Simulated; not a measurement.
The numbers below are computed, except where a source is named.
Lr XLV, 59 electrons, occupied as [Kr] 4d10 4f12 6f1 (not the ground configuration). Code: a radial shooting solver on a logarithmic mesh with Libxc functionals. Model: scalar-relativistic Kohn-Sham, BLYP, spin-polarised, spherical densities, point nucleus; open shells are filled with parallel spins first (spin-orbit coupling, left out, can overturn this in heavy ions).

X-ray form factor f0, the Fourier transform of the density (f0(0) = 59):

| sin(theta)/lambda (1/angstrom) | f0 (electrons) |
|---|---|
| 0.05 | 58.928 |
| 0.1 | 58.712 |
| 0.15 | 58.359 |
| 0.2 | 57.876 |
| 0.25 | 57.275 |
| 0.3 | 56.567 |
| 0.4 | 54.882 |
| 0.5 | 52.917 |
| 0.6 | 50.747 |
| 0.8 | 45.981 |
| 1 | 40.880 |
| 1.25 | 34.525 |
| 1.5 | 28.836 |
| 2 | 20.721 |

Cost: the run behind this needed 0.28 s of wall time on one thread (processor not recorded).
